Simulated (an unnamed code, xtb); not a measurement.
# Two structures of GaH3Si2

Structure X is a singlet given by its coordinates and structure Y is a singlet given by its coordinates. Both are isolated molecules in the gas phase, relaxed with B3LYP-D3(BJ)/def2-SVP.

X (Å):

```yaml
atoms:
  - { symbol: Ga, position_ang: [0.2361, 0.4058, 0.4835] }
  - { symbol: Si, position_ang: [-1.6174, 2.4095, -1.6845] }
  - { symbol: Si, position_ang: [-1.5869, 0.2513, -1.3057] }
  - { symbol: H, position_ang: [-0.3474, 3.1545, -1.9411] }
  - { symbol: H, position_ang: [-2.7785, 3.3219, -1.9061] }
  - { symbol: H, position_ang: [-3.0282, -0.0477, -0.9680] }
```

Close contacts (Å): Ga1–Si3 2.56, Si2–Si3 2.19, Si2–H4 1.49, Si2–H5 1.49, Si3–H6 1.51.

Y (Å):

```xyz
6

Ga   -0.8264    0.1685   -0.8951
Si   -1.9665    2.4416   -1.6777
Si   -1.3104    0.8050   -3.0623
H    -1.8967    2.5633   -0.1731
H    -2.6056    3.7112   -2.1429
H    -0.5326   -0.1827    0.6166
```

Close contacts (Å): Ga1–Si2 2.66, Ga1–Si3 2.31, Si2–Si3 2.24, Ga1–H6 1.58, Si2–H4 1.51, Si2–H5 1.50.

Energies in hartree; the thermal terms are from B3LYP-D3(BJ)/def2-SVP harmonic frequencies (ideal gas, rigid rotor, one conformer each, 298.15 K, 1 atm) and include the zero-point energy:

|  | X | Y |
| --- | --- | --- |
| E, CCSD(T)/def2-TZVP | −2503.294613 | −2503.296654 |
| zero-point energy | 0.023662 | 0.023026 |
| H(298 K) − E | 0.030685 | 0.029700 |
| G(298 K) − E | −0.007802 | −0.006845 |

Q: Work out ΔE, ΔE₀, ΔH and ΔG for X → Y in kcal/mol (1 Eh = 627.51 kcal/mol) and the equilibrium ratio [Y]/[X].

A: 1. ΔE = −2503.296654 − (−2503.294613) = −0.002041 Eh = −1.28 kcal/mol.
2. ΔE₀ = ΔE + ΔZPE = −0.002041 + (−0.000636) Eh = −1.68 kcal/mol.
3. ΔH = ΔE + (−0.000985) Eh = −1.90 kcal/mol.
4. ΔG = ΔE + (+0.000957) Eh = −0.68 kcal/mol, so ΔS = (ΔH − ΔG)/T = −17.1 J/(mol K).
5. kT = 0.9442 mEh, so K = [Y]/[X] = exp(−ΔG/kT) = exp(+1.15) ≈ 3.2.

The two are too close for this level to say which is favoured. An error of 1 kcal/mol in ΔG would change K by a factor of 5.4. B3LYP-D3(BJ)/def2-SVP, HF/def2-TZVP gave ΔE the other sign. Mirror images and further conformers aren't counted.

Other levels gave ΔE = +7.0 (B3LYP-D3(BJ)/def2-SVP); +7.3 (HF/def2-TZVP); −5.8 (MP2/def2-TZVP) kcal/mol. The correlated steps freeze 19 core orbitals; the filled d shell of Ga is correlated, in a basis made for valence electrons. Programs: unnamed code.

The unnamed code was a development build.
